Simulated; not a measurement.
Two isomers of C5H8O2: A = `C=CCOC(C)=O`, B = `CC1CCC(=O)O1`.

Gas-phase electronic energies from the program, PBE0-D4/def2-TZVP geometries. CCSD(T)/CBS is the MP2 limit (def2-TZVPP, def2-QZVPP) plus CCSD(T) − MP2 in def2-TZVPP, frozen cores. Functionals use def2-TZVPP. B3LYP here is the variant with VWN-RPA as its local correlation; programs differ in this. Each species was taken in one conformer, which may not be the lowest.

Task: Which isomer does CCSD(T)/CBS put lower? Give the gap. (Estimate.)

Result: The calculation gave: B, by 19.7 kcal/mol.

Task: Give E(B) − E(A) in kcal/mol with CCSD(T)/def2-TZVPP, PBE-D4, MP2/def2-TZVPP, B2PLYP, B3LYP, PBE0-D4, HF/def2-TZVPP. (An estimate is asked.)

Result: The calculation gave: CCSD(T)/def2-TZVPP -19.9, PBE-D4 -21.0, MP2/def2-TZVPP -22.2, B2PLYP -17.7, B3LYP -15.7, PBE0-D4 -23.4, HF/def2-TZVPP -15.7. None reverses the order clearly.

Largest T1 diagnostic: 0.014.

The D4 term adds −1.5 kcal/mol with B3LYP and −0.7 kcal/mol with PBE0; it sums over pairs of atoms, weighted by their polarisabilities, and B3LYP, whose exchange is more repulsive, gets the larger term. From PBE to PBE0 (25 % exact exchange), in def2-TZVPP and without D4, E(B) − E(A) moves by −2.7 kcal/mol.

Wall-clock times of runs on species here: CCSD(T)/def2-TZVPP single point (2 runs), 9 s to 8.8 min each. They ran on 2 to 8 threads of AMD EPYC 7R13 or Arm Neoverse V1, plus one NVIDIA H100 GPU for one of the runs. Shared hosts and GPUs; development build.
